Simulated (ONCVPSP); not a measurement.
## Building the ONCV potential for W (Z = 74) (revPBE, scalar-relativistic).

W (Z = 74), optimised norm-conserving Vanderbilt (ONCV), made with ONCVPSP 4.0.1 (revPBE, scalar-relativistic). Core [Kr] 4d10 4f14, reference 5s2 5p6 5d4 6s2. Waves: 5s+6s: rc 1.90 bohr, ncon 4, nbas 8, qcut 8.1 1/bohr, 2 projectors; 5p: rc 1.60 bohr, ncon 3, nbas 7, qcut 8.2 1/bohr, 1 projector; 5d: rc 2.10 bohr, ncon 4, nbas 8, qcut 7.1 1/bohr, 1 projector. Local part: polynomial inside 1.00 bohr (lpopt 5, dvloc0 0 Ha). Core correction: polynomial model core, fcfact 0.25.

Question: Estimate the cutoffs (Ha) at which the residual kinetic energy of the hardest occupied pseudo-wave falls to 1 and 0.1 mHa per electron.

Answer: 22 Ha and 27 Ha.

Question: Does the potential have ghost states?

Answer: Ghosts flagged at negative energy: s at -6.4 eV; no localised positive-energy state flagged. A true bound ghost makes a file unfit for plane-wave use.

Question: Which valence shell sets the plane-wave cutoff?

Answer: 5p: 22 Ha for 1 mHa per electron, against 19 Ha for 5s.

Its largest configuration-test error is -22 meV (5s2 5p6 5d3 6s0). 1 of 4 tests not solved or not reliable.

Time and hardware: the ONCVPSP run behind this needed 5.1 s of wall time on one thread (processor not recorded).
